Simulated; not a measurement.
Results of a calculation; reference values are marked as such.
Q: Mean orbital radii <r> (bohr) of neutral polonium, [Hg] 6p4, of relativity; Dirac values are averaged over j with weights 2j + 1. Spin-unpolarised spherical Kohn-Sham, PBEsol, point nucleus unless stated (finite: rms radius 5.5628 fm), a radial shooting solver on a logarithmic mesh with Libxc functionals. A level marked "c x" has the speed of light scaled by that factor and shares open shells by 2j + 1; other Dirac levels either fill j = l - 1/2 first or share by 2j + 1.

| shell | non-rel. |
|---|---|
| 3s | 0.1900 |
| 3p | 0.1806 |
| 3d | 0.1572 |
| 4s | 0.4133 |
| 4p | 0.4151 |
| 4d | 0.4172 |
| 4f | 0.4204 |
| 5s | 0.9022 |
| 5p | 0.9606 |
| 5d | 1.156 |
| 6s | 2.322 |
| 6p | 2.867 |

Give the values at the level "Dirac, low j first".

A: 
shell  Dirac, low j first  change of magnitude (%)
3s                 0.1681                   -11.51
3p                 0.1699                    -5.96
3d                 0.1551                    -1.31
4s                 0.3700                   -10.48
4p                 0.3938                    -5.14
4d                 0.4146                    -0.62
4f                 0.4296                    +2.20
5s                 0.8098                   -10.24
5p                 0.9179                    -4.45
5d                  1.179                    +1.96
6s                  2.065                   -11.09
6p                  2.831                    -1.23

Of two timed runs behind this, the shorter took 0.14 s of wall time and the longer 0.22 s, on one thread (processor not recorded).
